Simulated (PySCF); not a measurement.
## Steps of a relaxation of [Ra(OCH3)]+

[Ra(OCH3)]+ (singlet). PySCF 2.14.0, RKS PBE, Ra CRENBL with ECP78, O def2-SVP, C def2-SVP, H def2-SVP; non-relativistic Hamiltonian with scalar-relativistic core potentials where named; density fitting; no spin-orbit coupling. Origin of the start: template. Columns: position (Å) and force (eV/Å). Energies are counted from the last step; some of the 6 steps are shown. Forces carry noise of the integration grid, about 0.01 to 0.03 eV/Å.

Run from Python with OMP_NUM_THREADS=2. Where DIIS fails, smearing, a level shift and second-order steps follow.
It took 7.3 s on 2 threads of AMD EPYC 9B45 (Zen 5), with other jobs on the host, from the converged density of the start.

```xyz
6
step 0  E = 0.153 eV
Ra    0.0000    0.0000   -0.3735     0.00    0.00    1.65
O     0.0000    0.0000    2.0036     0.00    0.00   -1.82
C     0.0000    0.0000    3.4137     0.00    0.00   -1.35
H    -1.0276    0.0000    3.7770    -0.64    0.00    0.51
H     0.5139   -0.8900    3.7769     0.32   -0.56    0.51
H     0.5139    0.8900    3.7769     0.32    0.56    0.51
```

```xyz
6
step 2  E = 0.003 eV
Ra    0.0000    0.0000   -0.3083     0.00    0.00    0.15
O     0.0000    0.0000    1.9565     0.00    0.00    0.07
C     0.0000    0.0000    3.3666     0.00    0.00    0.11
H    -1.0372    0.0000    3.7866     0.11    0.00   -0.11
H     0.5187   -0.8982    3.7866    -0.05    0.09   -0.11
H     0.5187    0.8983    3.7866    -0.05   -0.09   -0.11
```

```xyz
6
step 3  E = 0.000 eV
Ra    0.0000    0.0000   -0.2960     0.00    0.00    0.02
O     0.0000    0.0000    1.9608     0.00    0.00    0.00
C     0.0000    0.0000    3.3668     0.00    0.00    0.10
H    -1.0366    0.0000    3.7810     0.05    0.00   -0.04
H     0.5184   -0.8978    3.7810    -0.02    0.04   -0.04
H     0.5184    0.8978    3.7810    -0.02   -0.04   -0.04
```

Q: Where does the relaxation end?

A: It converges at step 5 in C3v:
```xyz
6
step 5  E = 0
Ra    0.0000    0.0000   -0.2931
O     0.0000    0.0000    1.9624
C     0.0000    0.0000    3.3688
H    -1.0360    0.0000    3.7788
H     0.5181   -0.8972    3.7788
H     0.5181    0.8972    3.7788
```

Q: How did the contacts change?

A: 
```tsv
contact	start (Å)	end (Å)
Ra1–O2 (OCH3)	2.377	2.255
```
